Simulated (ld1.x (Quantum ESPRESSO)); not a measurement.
## Scattering properties, RRKJ potential for erbium (Er)

ld1.x (Quantum ESPRESSO) 7.5 input, shortened:

```
&input
   title='Er', zed=68., rel=2, dft='PBE', iswitch=3,
   config='[Xe] 4f11 5d1 6s2 6p0', rel_dist='average'
 /
 &inputp
   pseudotype=2, tm=.false., rho0=0.02, lloc=0,
   nlcc=.true., rcore=0.60
 /
4
6P  2  1   0.00   0.00  3.30  3.30  0.0
5D  3  2   1.00   0.00  2.55  2.55  0.0
4F  4  3  11.00   0.00  0.75  0.75  0.0
6S  1  0   2.00   0.00  2.40  2.40  0.0
 &test
   configts(1)='4f11 5d1 6s2 6p0'
 /
```

Open shells are filled in proportion to 2j + 1 (rel_dist='average').

The phase is arctan(r·u′/u) with u = r·R(r), unwrapped; energies in Ry, scanned from -3 to 5 Ry. A pole is an energy at which the radial function vanishes at the test radius. The pseudo phase is shifted by a multiple of π to meet the all-electron one at the reference energy, and phase errors are pseudo minus all-electron; the curves can meet again beyond the range given. Levels narrower than the energy grid can be missing from the lists of poles.

```
channel  radius (bohr)  reference energy (Ry)  poles, all-electron  poles, pseudo  unbroken range about the reference energy with phases within 0.05 rad  phase error 1 Ry above the reference energy (rad)
      s           3.62                  -0.32                 0.67     0.55, 1.97                                                              below 0.7                                             -0.042
   p1/2           3.62                  -0.11          -2.47, 1.40     1.31, 4.79                                                            -2.4 to 2.3                                             -0.013
   p3/2           3.62                  -0.09          -2.04, 1.65           1.39                                                            -1.9 to 1.6                                             -0.038
   d3/2           3.62                  -0.17           0.11, 3.24     0.12, 3.82                                                              below 0.9                                             +0.040
   d5/2           3.62                  -0.14           0.16, 3.31     0.16, 3.88                                                              below 0.9                                             +0.035
   f5/2           3.62                  -0.74          -0.74, 2.22    -0.74, 3.19                                                              below 0.4                                             +0.034
   f7/2           3.62                  -0.66          -0.64, 2.23    -0.64, 3.19                                                              below 0.4                                             +0.043
```

Phases in the p1/2 channel:

| E (Ry) | all-electron | pseudo |
| --- | --- | --- |
| -3.00 | 1.393 | -1.742 |
| -2.52 | 1.233 | -1.760 |
| -2.04 | -1.774 | -1.785 |
| -1.56 | -1.816 | -1.822 |
| -1.08 | -1.883 | -1.887 |
| -0.60 | -2.030 | -2.033 |
| -0.12 | -2.620 | -2.620 |
| 0.36 | -4.189 | -4.201 |
| 0.84 | -4.571 | -4.584 |
| 1.32 | -4.697 | -4.714 |
| 1.80 | -4.775 | -4.801 |
| 2.28 | -4.852 | -4.904 |
| 2.76 | -4.971 | -5.143 |
| 3.24 | -5.326 | -6.674 |
| 3.72 | -6.973 | -7.587 |
| 4.20 | -7.568 | -7.754 |
| 4.68 | -7.710 | -7.838 |

Timing: the calculation behind this took 7.4 s of wall time on one thread (processor not recorded).
